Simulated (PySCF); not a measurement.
**Energy profile**

The step: BHF₂ ([F][BH][F]) + CH₃N ([CH2][NH]) → CH₄BF₂N ([CH3][NH][B]([F])[F]); bonds formed: H2–C6; dative contacts that become bonds: B1–N5; bonds broken: B1–H2 (atoms numbered as in the saddle structure below).

```tsv
atom	x (Å)	y (Å)	z (Å)
B1	-0.4932	-0.8112	0.1534
H2	0.7216	-0.9465	0.5423
F3	-0.7590	-1.6600	-0.8665
F4	-1.3119	-0.8224	1.2442
N5	-0.5631	0.7890	-0.3981
C6	0.7373	0.6831	-0.3105
H7	-0.9519	1.3614	0.3453
H8	1.3540	1.2466	0.3934
H9	1.2661	0.1602	-1.1034
```

Electronic energies by CCSD(T) at an estimated basis limit (MP2 extrapolated from triple and quadruple zeta, plus CCSD(T) − MP2 in triple zeta), on PBE0-D4/def2-TZVP structures; CH4BF2N, closed shell; no counterpoise correction. Computed with PySCF 2.14 with density fitting (its default auxiliary sets; JK sets also for MP2 and CCSD(T)) (basis: def2-TZVPP and def2-QZVPP); correlated methods freeze the cores. Extrapolation: Hartree–Fock as exp(−7.88 √X), correlation as X^−2.97.

**Question.** Give the profile in kcal/mol, counted from the separated reactants. (To be estimated.)

**Answer.** Computed:
```
                                                                                                                    point  kcal/mol
separated: BHF2 (linked as [F][BH][F]; B1, H2, F3, F4; singlet) + CH3N (linked as [CH2][NH]; N5, C6, H7, H8, H9; singlet)      0.00
                                                                                                          start structure    -17.90
                                                                                                                   saddle     19.36
                                                                                                            end structure    -57.53
```

No T1 diagnostic of these runs exceeds 0.017.

For scale, one of the runs: CCSD(T)/def2-TZVPP, 211 basis functions, launched by `OMP_NUM_THREADS=4 python run.py`. Time: 12 min of wall clock on 4 CPU threads of an Arm Neoverse V2; the host was shared. Peak host memory: 3.8 GiB.
